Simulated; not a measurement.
Question: The mean radii <r> (bohr) of the occupied orbitals of an atom or ion are listed with their occupations. All-electron calculation, Dirac Kohn-Sham, LDA (Slater exchange, Perdew-Wang correlation), spin-unpolarised, spherical densities, finite nucleus; Fermi nuclear charge, rms radius of each element as measured or else 0.836 A^(1/3) + 0.57 fm. Program: a radial shooting solver on a logarithmic mesh with Libxc functionals.

| orbital | occ. | <r> |
|---|---|---|
| 1s1/2 | 2 | 0.01182 |
| 2s1/2 | 2 | 0.04869 |
| 2p1/2 | 2 | 0.03878 |
| 2p3/2 | 4 | 0.05032 |
| 3s1/2 | 2 | 0.1274 |
| 3p1/2 | 2 | 0.1189 |
| 3p3/2 | 4 | 0.1395 |
| 3d3/2 | 4 | 0.1196 |
| 3d5/2 | 6 | 0.1255 |
| 4s1/2 | 2 | 0.2747 |
| 4p1/2 | 2 | 0.2713 |
| 4p3/2 | 4 | 0.3105 |
| 4d3/2 | 4 | 0.3038 |
| 4d5/2 | 6 | 0.3149 |
| 4f5/2 | 6 | 0.2969 |
| 4f7/2 | 8 | 0.3022 |
| 5s1/2 | 2 | 0.5551 |
| 5p1/2 | 2 | 0.5701 |
| 5p3/2 | 4 | 0.6502 |
| 5d3/2 | 4 | 0.7040 |
| 5d5/2 | 6 | 0.7300 |
| 6s1/2 | 2 | 1.160 |
| 6p1/2 | 2 | 1.251 |
| 6p3/2 | 4 | 1.441 |
| 5f5/2 | 3.42857 | 0.9186 |
| 5f7/2 | 4.57143 | 0.9374 |
| 6d3/2 | 0.4 | 1.760 |
| 6d5/2 | 0.6 | 1.820 |

Name the element and its charge. Open shells, if any, are shared by 2j + 1.

Answer: Z = 101, mendelevium, charge +6: Md6+ in [Rn] 5f8 6d1. The 1s radius gives Z: for a bare nucleus <r> = (2 gamma + 1)/(2Z) with gamma = sqrt(1 - (Z/c)^2), 0.01164 bohr for Z = 101, and screening makes it slightly larger (0.01182 here). The occupations add up to 95, and the charge is Z minus that.

Time and hardware: the run behind this needed 0.22 s on one thread (processor not recorded).
